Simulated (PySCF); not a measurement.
Isomers of C4H11FSi2, one GFN2-xTB conformer each. Single-point energies are computed at PBE0/pcSseg-1 (PySCF, gas phase, no added dispersion term), electronic only.

```tsv
SMILES	GFN2-xTB relative energy (kJ/mol)
C=CCC[SiH2][SiH2]F	0.0
C[C@@H]1[SiH2]C[Si@H]1CF	189.2
F[C@H]1C[Si@H](C[SiH3])C1	136.5
```

Conformers: `[CH2:1]=[CH:2][CH2:3][CH2:4][SiH2:5][SiH2:6][F:7]` with C1–C2–C3–C4 -116°, C2–C3–C4–Si5 179°, C3–C4–Si5–Si6 180°, C4–Si5–Si6–F7 -171°; `[CH3:1][C@@H:2]1[SiH2:3][CH2:4][Si@H:5]1[CH2:6][F:7]` with C4–Si5–C6–F7 -70°; `[F:1][C@H:2]1[CH2:3][Si@H:4]([CH2:5][SiH3:6])[CH2:7]1` with C3–Si4–C5–Si6 73°, F1–C2–C3–Si4 130°, C2–C3–Si4–C5 104°, C3–Si4–C7–C2 8°, F1–C2–C7–Si4 -130°.

Q: What does PBE0/pcSseg-1 give for the same structures?

A: 
| SMILES | PBE0/pcSseg-1 E (Eh) | PBE0/pcSseg-1 (kJ/mol) | GFN2-xTB (kJ/mol) | point group |
| --- | --- | --- | --- | --- |
| C=CCC[SiH2][SiH2]F | -837.30934 | 0.0 | 0.0 | C1 |
| F[C@H]1C[Si@H](C[SiH3])C1 | -837.27835 | 81.3 | 136.5 | C1 |
| C[C@@H]1[SiH2]C[Si@H]1CF | -837.27770 | 83.1 | 189.2 | C1 |

Both levels put the same isomer lowest; measured from each level's own lowest isomer, the values differ by up to 106.1 kJ/mol (C[C@@H]1[SiH2]C[Si@H]1CF: 189.2 against 83.1). As drawn, the lowest has an Si–F bond, an Si–Si bond and a C=C bond outside aromatic rings, which the highest lacks; the highest has a four-membered ring, which the lowest lacks. Neighbours about 10 kJ/mol apart or less (F[C@H]1C[Si@H](C[SiH3])C1 and C[C@@H]1[SiH2]C[Si@H]1CF) can change places with a better method, another conformer or zero-point energy.

Q: Which frontier levels, dipoles and rotational constants go with these structures?

A: 
```tsv
SMILES	HOMO (eV, PBE0/pcSseg-1)	LUMO (eV)	dipole (D)	A, B, C (MHz)
C=CCC[SiH2][SiH2]F	-7.56	-0.83	2.23	6983, 507.2, 490.2
F[C@H]1C[Si@H](C[SiH3])C1	-7.99	0.42	2.19	4771, 747.5, 702.3
C[C@@H]1[SiH2]C[Si@H]1CF	-7.53	-0.11	1.81	2819, 1071, 881.8
```

Run times: 3 timed runs behind this (PBE0/pcSseg-1 NMR shielding; inputs of 18 atoms) took 37 to 60 s of wall time each, on one thread of Arm Neoverse N1 or Arm Neoverse V1. The hosts were shared with other jobs, which can slow a run.
